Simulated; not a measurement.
## Molecular dynamics of Si16F

Input:

```yaml
accuracy: low
crystal:
  lattice:
    - [0.0, 5.43, 5.43]
    - [5.43, 0.0, 5.43]
    - [5.43, 5.43, 0.0]
  atoms:
    - { symbol: Si, position: [0.00024896, -0.00020138, -0.0001735] }
    - { symbol: Si, position: [0.12769069, 0.12726288, 0.12507865] }
    - { symbol: Si, position: [-0.01520198, -0.01569477, 0.49830812] }
    - { symbol: Si, position: [0.11476315, 0.11422405, 0.62815948] }
    - { symbol: Si, position: [3.462e-05, 0.49782979, 0.01215044] }
    - { symbol: Si, position: [0.12290524, 0.62295271, 0.13686071] }
    - { symbol: Si, position: [0.0002662, 0.48596883, 0.51373607] }
    - { symbol: Si, position: [0.12804924, 0.61074946, 0.64165767] }
    - { symbol: Si, position: [0.49827573, -0.00046587, 0.012142] }
    - { symbol: Si, position: [0.62345182, 0.12235724, 0.13692612] }
    - { symbol: Si, position: [0.4863756, -0.00016185, 0.51374486] }
    - { symbol: Si, position: [0.61130062, 0.12753091, 0.64155712] }
    - { symbol: Si, position: [0.49696244, 0.49648579, 0.01069648] }
    - { symbol: Si, position: [0.62251223, 0.62194262, 0.13622827] }
    - { symbol: Si, position: [0.49856901, 0.49811769, 0.5133475] }
    - { symbol: Si, position: [0.62334257, 0.62292182, 0.63662211] }
    - { symbol: F, position: [0.88359607, 0.88297998, 0.39724982] }
magnetization:
  spin_polarized: true
basis:
  ecutwfc: 420.0
kpoints:
  mp_grid: { grid: [2, 2, 2] }
hamiltonian:
  xc: pbe
  dispersion: d3bj
  pseudopotentials: { kind: paw, paw: { folder: soft_1 } }
scf:
  occupations: { method: fermi_dirac, width: 0.05 }
  lower_state_search: "off"
md:
  timestep: 2
  n_steps: 130
  ensemble: nvt_nose_hoover
  temperature: 600.0
  initial_velocities: maxwell_boltzmann
  seed: 740472
  nose_hoover: { tau: 50.0, chain_length: 5 }
```

Command:

```bash
$ dft run input.yaml --threads 1 --pin off --max-ram 3072MiB --backend cpu --events-out ev --progress --plain --runs-dir out
```

It starts from a partly relaxed structure (largest force component 0.06 eV/Å).

Output, in part (step lines):

```
md step     0: t =     0.00 fs  T =   600.0 K  F+E_penalty+E_count = -10983.45253225 eV  E_kin = 1.240896 eV  conserved = -10982.21163626 eV  (15 SCF iters)
md step     1: t =     2.00 fs  T =   588.0 K  F+E_penalty+E_count = -10983.42767301 eV  E_kin = 1.216172 eV  conserved = -10982.21151117 eV  (7 SCF iters)
md step     2: t =     4.00 fs  T =   554.5 K  F+E_penalty+E_count = -10983.35775928 eV  E_kin = 1.146780 eV  conserved = -10982.21108915 eV  (7 SCF iters)
md step     3: t =     6.00 fs  T =   502.7 K  F+E_penalty+E_count = -10983.24956776 eV  E_kin = 1.039650 eV  conserved = -10982.21039703 eV  (7 SCF iters)
md step     4: t =     8.00 fs  T =   438.0 K  F+E_penalty+E_count = -10983.11406534 eV  E_kin = 0.905881 eV  conserved = -10982.20949956 eV  (7 SCF iters)
md step     5: t =    10.00 fs  T =   367.3 K  F+E_penalty+E_count = -10982.96539251 eV  E_kin = 0.759649 eV  conserved = -10982.20849568 eV  (7 SCF iters)
md step     6: t =    12.00 fs  T =   298.1 K  F+E_penalty+E_count = -10982.81925786 eV  E_kin = 0.616535 eV  conserved = -10982.20751896 eV  (7 SCF iters)
md step     7: t =    14.00 fs  T =   237.7 K  F+E_penalty+E_count = -10982.69088916 eV  E_kin = 0.491522 eV  conserved = -10982.20671004 eV  (7 SCF iters)
[... lines left out ...]
md step   130: t =   260.00 fs  T =   867.9 K  F+E_penalty+E_count = -10982.47601212 eV  E_kin = 1.794946 eV  conserved = -10982.20672046 eV  (7 SCF iters)
```

The steps, from the saved trajectory:

```json
{"time (fs)": "0.0", "T (K)": "600", "potential energy less start (eV)": "0.000", "conserved less start (meV/atom)": "0.00"}
{"time (fs)": "8.0", "T (K)": "438", "potential energy less start (eV)": "0.338", "conserved less start (meV/atom)": "0.13"}
{"time (fs)": "16.0", "T (K)": "192", "potential energy less start (eV)": "0.860", "conserved less start (meV/atom)": "0.32"}
{"time (fs)": "24.0", "T (K)": "198", "potential energy less start (eV)": "0.863", "conserved less start (meV/atom)": "0.26"}
{"time (fs)": "32.0", "T (K)": "380", "potential energy less start (eV)": "0.538", "conserved less start (meV/atom)": "0.12"}
{"time (fs)": "40.0", "T (K)": "467", "potential energy less start (eV)": "0.451", "conserved less start (meV/atom)": "0.11"}
{"time (fs)": "48.0", "T (K)": "361", "potential energy less start (eV)": "0.762", "conserved less start (meV/atom)": "0.21"}
{"time (fs)": "56.0", "T (K)": "216", "potential energy less start (eV)": "1.120", "conserved less start (meV/atom)": "0.34"}
{"time (fs)": "64.0", "T (K)": "255", "potential energy less start (eV)": "1.081", "conserved less start (meV/atom)": "0.27"}
{"time (fs)": "72.0", "T (K)": "388", "potential energy less start (eV)": "0.858", "conserved less start (meV/atom)": "0.16"}
{"time (fs)": "80.0", "T (K)": "393", "potential energy less start (eV)": "0.905", "conserved less start (meV/atom)": "0.22"}
{"time (fs)": "88.0", "T (K)": "322", "potential energy less start (eV)": "1.103", "conserved less start (meV/atom)": "0.31"}
{"time (fs)": "96.0", "T (K)": "342", "potential energy less start (eV)": "1.110", "conserved less start (meV/atom)": "0.32"}
{"time (fs)": "104.0", "T (K)": "475", "potential energy less start (eV)": "0.903", "conserved less start (meV/atom)": "0.25"}
{"time (fs)": "112.0", "T (K)": "575", "potential energy less start (eV)": "0.782", "conserved less start (meV/atom)": "0.20"}
{"time (fs)": "120.0", "T (K)": "517", "potential energy less start (eV)": "0.983", "conserved less start (meV/atom)": "0.28"}
{"time (fs)": "128.0", "T (K)": "418", "potential energy less start (eV)": "1.252", "conserved less start (meV/atom)": "0.39"}
{"time (fs)": "136.0", "T (K)": "464", "potential energy less start (eV)": "1.214", "conserved less start (meV/atom)": "0.35"}
{"time (fs)": "144.0", "T (K)": "603", "potential energy less start (eV)": "0.997", "conserved less start (meV/atom)": "0.30"}
{"time (fs)": "152.0", "T (K)": "694", "potential energy less start (eV)": "0.881", "conserved less start (meV/atom)": "0.28"}
{"time (fs)": "160.0", "T (K)": "671", "potential energy less start (eV)": "0.982", "conserved less start (meV/atom)": "0.32"}
{"time (fs)": "168.0", "T (K)": "599", "potential energy less start (eV)": "1.168", "conserved less start (meV/atom)": "0.39"}
{"time (fs)": "176.0", "T (K)": "596", "potential energy less start (eV)": "1.203", "conserved less start (meV/atom)": "0.36"}
{"time (fs)": "184.0", "T (K)": "613", "potential energy less start (eV)": "1.192", "conserved less start (meV/atom)": "0.30"}
{"time (fs)": "192.0", "T (K)": "554", "potential energy less start (eV)": "1.341", "conserved less start (meV/atom)": "0.36"}
{"time (fs)": "200.0", "T (K)": "526", "potential energy less start (eV)": "1.425", "conserved less start (meV/atom)": "0.41"}
{"time (fs)": "208.0", "T (K)": "613", "potential energy less start (eV)": "1.275", "conserved less start (meV/atom)": "0.35"}
{"time (fs)": "216.0", "T (K)": "694", "potential energy less start (eV)": "1.142", "conserved less start (meV/atom)": "0.30"}
{"time (fs)": "224.0", "T (K)": "643", "potential energy less start (eV)": "1.276", "conserved less start (meV/atom)": "0.33"}
{"time (fs)": "232.0", "T (K)": "504", "potential energy less start (eV)": "1.584", "conserved less start (meV/atom)": "0.44"}
{"time (fs)": "240.0", "T (K)": "485", "potential energy less start (eV)": "1.650", "conserved less start (meV/atom)": "0.48"}
{"time (fs)": "248.0", "T (K)": "649", "potential energy less start (eV)": "1.352", "conserved less start (meV/atom)": "0.39"}
{"time (fs)": "256.0", "T (K)": "833", "potential energy less start (eV)": "1.026", "conserved less start (meV/atom)": "0.31"}
```

The run went to its last step. The conserved energy stayed within 0.49 meV per atom of its start (net change 0.29 meV per atom), so the integration is sound. A run of 0.26 ps of so small a system gives no equilibrium averages. Limits of this set-up: coarse k mesh, low accuracy level.

Mean squared displacements from the first frame to the last, about the centre of mass: Si 0.07 Å², F 0.18 Å².

Last frame:

```xyz
17
Lattice="0.0000 5.4300 5.4300 5.4300 0.0000 5.4300 5.4300 5.4300 0.0000" Properties=species:S:1:pos:R:3
Si 0.163 0.085 -0.015
Si 1.283 1.531 1.318
Si 2.634 2.908 -0.037
Si 4.397 3.971 1.362
Si 2.482 0.089 2.700
Si 4.083 1.204 4.023
Si 5.598 2.536 2.639
Si 6.599 4.139 4.019
Si 0.077 2.971 2.659
Si 1.570 4.263 4.071
Si 3.073 5.457 2.718
Si 4.175 7.017 4.055
Si 2.695 2.609 5.391
Si 3.802 4.104 6.815
Si 5.291 5.417 5.423
Si 7.005 6.542 6.706
F 6.736 6.928 9.228
```

The run took 14 min on 1 thread of Arm Neoverse V2, with other jobs on the host, peak memory 0.63 GiB.
